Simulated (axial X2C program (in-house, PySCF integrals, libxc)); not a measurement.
# Low determinants of RgO at the PBE0 level, 2c

All values were computed with an in-house all-electron X2C program for linear molecules (integrals from PySCF). Two-component (2c) means X2C with spin–orbit coupling and atomic mean-field two-electron Coulomb and Gaunt terms. Basis: Rg dyall-cv3z [14s16p12d8f4g], O dyall-av3z [7s6p3d2f] (cores contracted in-house); Gaussian nuclei, density fitting, unrestricted open shells. Masses: Rg 282 u (mass number), O 15.995 u.

Search at 1.782 Å (vertical energies from the lowest determinant):

```tsv
ΔE (eV)	state	electrons beyond evenly filled partner blocks	electrons in ±ω = 1/2, 3/2, 5/2, 7/2
0.00	Ω = 3/2	ω = 3/2	64 35 16 4
1.15	Ω = 1/2	ω = 1/2	63 36 16 4
1.47	Ω = 1/2	ω = 1/2	65 34 16 4
1.89	Ω = 5/2	ω = 5/2	64 36 15 4
1.91	Ω = 1/2	2 × ω = -1/2, ω = 3/2	64 35 16 4
2.39	Ω = 5/2	2 × ω = 1/2, ω = 3/2	64 35 16 4
2.60	Ω = 9/2	ω = 1/2, ω = 3/2, ω = 5/2	65 35 15 4
```

Lowest determinant, Ω = 3/2 (⟨Sz⟩ = 0.64, ⟨Lz⟩ = 0.86 at PBE0): Re = 1.777 Å, ωe = 898.1 cm⁻¹.

The determinant in row 2 of the search, Ω = 1/2 (⟨Sz⟩ = -0.37, ⟨Lz⟩ = 0.87 at PBE0), was followed along the bond at PBE0; measured from the minimum of the lowest determinant it gives:

Te = 1.125 eV (9073 cm⁻¹), Re = 1.821 Å, ωe = 779.9 cm⁻¹.

(1) Compare the bond of the determinant in row 2 with that of the lowest one.

The search compares states at one distance, so a state with another bond length can lie lower; it is not exhaustive and yields mostly the lowest determinant of each block pattern, so other components and higher states of one pattern are missing. These are energies of single determinants, not of spin-adapted states; PBE0 term energies can be off by some tenths of an eV, and the functional has no current term.

Results:

(1) At PBE0 its Re is 0.044 Å longer and its force constant, which goes as ωe², is 0.75 times that of the lowest determinant. T0 ≈ Te + Δωe/2 = 9073 + (-59) = 9014 cm⁻¹.

Time and hardware: 3 timed runs behind this (inputs of 2 atoms) needed 20 to 99 s of wall time each, on one thread of Intel Xeon at 2.3 GHz. The hosts were shared, so the times are rough.
